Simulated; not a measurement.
Consider the ligand exchange at a Ge–N bond: `C[O][GeH]([NH2])[Cl]` + silanol → `C[O][GeH]([Cl])[O][SiH3]` + NH₃.

Computed with an electronic-structure code on PBE0-D4/def2-TZVP structures; ΔE is electronic, products minus reactants. CCSD(T)/CBS is the MP2 limit (def2-TZVPP, def2-QZVPP) plus CCSD(T) − MP2 in def2-TZVPP, frozen cores. This one scheme is used for every species. Functionals use def2-TZVPP. B3LYP here is the variant with VWN-RPA as its local correlation; programs differ in this. For Ge outer-core shells are correlated without core-valence functions, which leaves a few kJ/mol of doubt a bond. Scalar relativity is left out up to krypton. Each species was taken in one conformer, which may not be the lowest.

`C[O][GeH]([NH2])[Cl]`:

Z-matrix (Å, degrees):
```
C
O 1 1.413
H 1 1.096 2 112.1
H 1 1.092 2 107.5 3 -119.3
H 1 1.097 2 111.9 3 122.1
Ge 2 1.762 1 118.3 3 -56.6
Cl 6 2.149 2 102.5 1 -178.0
N 6 1.815 2 107.9 1 61.2
H 6 1.533 2 113.4 1 -60.5
H 8 1.011 6 114.8 2 62.9
H 8 1.010 6 115.1 2 -168.9
```

`O[SiH3]`:

Z-matrix (Å, degrees):
```
Si
O 1 1.648
H 1 1.489 2 111.7
H 1 1.489 2 111.7 3 120.9
H 1 1.481 2 105.9 3 -119.6
H 2 0.957 1 117.9 3 -60.5
```

`C[O][GeH]([Cl])[O][SiH3]`:

Z-matrix (Å, degrees):
```
C
O 1 1.414
H 1 1.091 2 107.5
H 1 1.096 2 111.6 3 118.7
H 1 1.095 2 111.8 3 -119.0
Ge 2 1.751 1 120.6 3 176.0
O 6 1.750 2 110.5 1 60.3
Cl 6 2.147 2 108.7 1 -56.9
H 6 1.519 2 108.7 1 -178.9
Si 7 1.642 6 139.3 2 -76.2
H 10 1.486 7 111.0 6 -28.9
H 10 1.487 7 109.6 6 91.4
H 10 1.483 7 108.1 6 -149.5
```

NH₃:

```xyz
4

N     0.273    0.055    0.045
H    -0.107    0.625   -0.700
H     0.124   -0.912   -0.215
H    -0.289    0.231    0.870
```

Problem. Is it downhill or uphill in electronic energy at CCSD(T)/CBS, and by how much? (Best estimate.)

Solution. Computed: Downhill: ΔE = -45.4 kJ/mol.

Problem. What do these levels give: PBE-D4, PBE0-D4, B3LYP-D4, ωB97X-V, ωB97M-V, B2PLYP, r2SCAN, PBE0, HF/def2-TZVPP, SCS-MP2/def2-TZVPP, MP2/def2-QZVPP, HF/CBS(def2)? (Best estimate.)

Solution. The program gave: PBE-D4 -40.8, PBE0-D4 -41.8, B3LYP-D4 -48.0, ωB97X-V -45.1, ωB97M-V -44.1, B2PLYP -42.7, r2SCAN -42.4, PBE0 -36.5, HF/def2-TZVPP -46.3, SCS-MP2/def2-TZVPP -45.8, MP2/def2-QZVPP -45.4, HF/CBS(def2) -48.3 kJ/mol.

Largest T1 diagnostic among the species: 0.012.

The D4 term adds −8.9 kJ/mol with B3LYP and −5.4 kJ/mol with PBE0; it sums over pairs of atoms, weighted by their polarisabilities, and B3LYP, whose exchange is more repulsive, gets the larger term.

Wall times of runs on species here (4 to 13 atoms): B97M-V/def2-TZVPP single point (2 runs), 1.2 to 3.5 s each on 2 threads; PBE0-D4/def2-TZVPP single point (4 runs), 0.46 to 6 s each on 2 threads, plus one NVIDIA H100 GPU for one of the runs; wB97X-V/def2-TZVPP single point (4 runs), 1.9 to 13 s each on 2 threads, plus one NVIDIA H100 GPU for one of the runs; MP2/def2-QZVPP single point (3 runs), 4.3 to 8.5 s each on 2 threads, plus one NVIDIA H100 GPU for 2 of the runs; CCSD(T)/def2-QZVPP single point, 10 s on 2 threads; PBE0-D4/def2-TZVP relaxation (4 runs), 2.4 to 73 s each on 2 threads, plus one NVIDIA H100 GPU for 2 of the runs. The processor was AMD EPYC 7R13 (where recorded). Some hosts and some GPUs were shared with other jobs. The program was a development build.
